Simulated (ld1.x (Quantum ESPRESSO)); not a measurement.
**PBE ultrasoft dataset for scandium (Sc), scalar-relativistic all-electron reference.**

ld1.x (Quantum ESPRESSO) 7.5 input, shortened:

```
&input
   title='Sc', zed=21., rel=1, dft='PBE', iswitch=3,
   config='[Ar] 3d1 4s1 4p0'
 /
 &inputp
   pseudotype=3, tm=.true., lloc=-1, rcloc=1.75,
   nlcc=.false.,
   which_augfun='PSQ', rmatch_augfun=1.25
 /
6
3S  1  0   2.00   0.00  1.40  1.55  0.0
4S  2  0   1.00   0.00  1.40  1.55  0.0
3P  2  1   6.00   0.00  1.70  2.05  0.0
4P  3  1   0.00   0.00  1.70  2.05  0.0
3D  3  2   1.00   0.00  1.90  2.15  0.0
3D  3  2   0.00   1.20  1.90  2.15  0.0
 &test
   configts(1)='3s2 3p6 3d1 4s1 4p0'
 /
```

All-electron outer shells of the reference configuration (PBE, scalar-relativistic, ld1.x):

| shell | level (eV) | outermost node (bohr) | outermost maximum (bohr) |
| --- | --- | --- | --- |
| 2p | -395.28 | – | 0.23 |
| 3s | -62.04 | 0.42 | 0.92 |
| 3p | -40.62 | 0.39 | 0.97 |
| 3d | -9.97 | – | 1.10 |
| 4s | -9.73 | 1.32 | 2.91 |
| 4p | -6.32 | 1.47 | 3.55 |

Task: Is a potential produced?

Result: No. ld1.x (Quantum ESPRESSO) 7.5 stopped with "chargeps: negative rho": the spherical valence density built from the smooth waves and the augmentation charge turned negative at some radius.

Time and hardware: the run behind this lasted 0.7 s of wall time on one thread (processor not recorded).
